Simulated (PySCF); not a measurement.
**At (astatine, neutral) across methods**

[Xe] 4f14 5d10 6s1 6p5 6d1, one real determinant (an excited configuration). All numbers are calculated (PySCF 2.14, a scalar-relativistic core potential, in aug-cc-pwCVDZ-PP with ECP60MDF (6s5p4d1f, 48 functions)).

```csv
method,E (hartree),mean ε 6p α (eV),mean ε 6p β (eV),mean ε 6d α (eV),Σ⟨r²⟩ (bohr²),⟨S²⟩
HSE06,-261.6532,-10.248,-8.374,0.884,77.15,3.752
PBE,-261.6806,-9.342,-7.951,1.133,77.07,3.751
LDA,-261.3309,-9.460,-8.188,1.221,77.00,3.751
r2SCAN,-261.7645,-9.875,-8.088,1.119,77.07,3.753
BP86,-261.8235,-9.441,-8.135,1.040,77.05,3.751
UHF,-260.52244,-13.989,-9.854,-0.826,78.22,3.765
PBEsol,-261.4342,-9.378,-7.988,1.166,77.00,3.751
PBE0,-261.6564,-10.699,-8.744,0.511,77.05,3.752
MN15,-261.0858,-11.257,-9.309,0.500,76.78,3.754
```

⟨L²⟩ = 7.91 against 12 for a pure F term, so this real determinant mixes terms. Energies and moments cover only the electrons outside the core potential. Spin-orbit coupling, absent here, splits the open shell strongly. The outer electron is Rydberg-like, and this basis confines it to a smaller radius and binds it less than a complete one would.

The highest occupied level is positive at HSE06, PBE, LDA, r2SCAN, BP86, PBEsol, PBE0, MN15: only the finite basis holds that electron, which in a density functional comes from self-interaction.
